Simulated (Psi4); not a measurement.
C4H9, doublet, geometry from GFN2-xTB. Base run: SVWN/3-21G in Psi4.

Psi4 was given this input:
```
memory 2 GB

molecule {
0 2
  C     0.63730514    1.87005301   -0.01394368
  C     0.72008503    0.40256805   -0.00712874
  C    -0.68096714   -0.25971025    0.00613129
  C    -0.57877676   -1.77827076    0.01306639
  H    -1.57081445   -2.22475477    0.02234213
  H     0.52181633    2.41306263    0.90408459
  H     0.50879020    2.40378407   -0.93567471
  H    -0.03936084   -2.12196574    0.89313671
  H    -0.05185183   -2.13086312   -0.87104236
  H     1.24572605    0.04709417   -0.89755459
  H     1.25830682    0.05605550    0.87930497
  H    -1.23549347    0.07042266   -0.87419063
  H    -1.22299644    0.07932434    0.89084235
}

set basis 3-21g
set reference uks

energy('svwn')
print_variables()
```

The base run was repeated with changes; each row names its change, and settings that it needs were set with it.

| change | ΔE vs base (mEh) | SCF cycles | grid points | basis functions |
|---|---|---|---|---|
| base | 0.000 | 9 | 276117 | 54 |
| scf_type = direct | 0.140 | 11 | 276117 | 54 |
| puream = true | -0.082 | 9 | 276117 | 54 |
| scf_type = dfdirj+link | 0.007 | 9 | 276117 | 54 |
| ints_tolerance = 1e-8 | 0.000 | 9 | 276117 | 54 |
| dft_nuclear_scheme = becke | -0.040 | 9 | 274002 | 54 |
| dft_basis_tolerance = 1e-8 | 0.000 | 9 | 273409 | 54 |
| guess = sap | 0.000 | 11 | 276117 | 54 |
| d_convergence = 1e-10 | 0.000 | 16 | 276117 | 54 |
| scf_type = pk | 0.140 | 9 | 276117 | 54 |
| scf_type = disk_df | 0.000 | 9 | 276117 | 54 |
| e_convergence = 1e-8 | 0.000 | 9 | 276117 | 54 |
| damping_percentage = 50 | -0.026 | 31 | 276117 | 54 |

Open shells are given as the SCF converged; they aren't shown to be the lowest states, and a large step between rows can be another state.
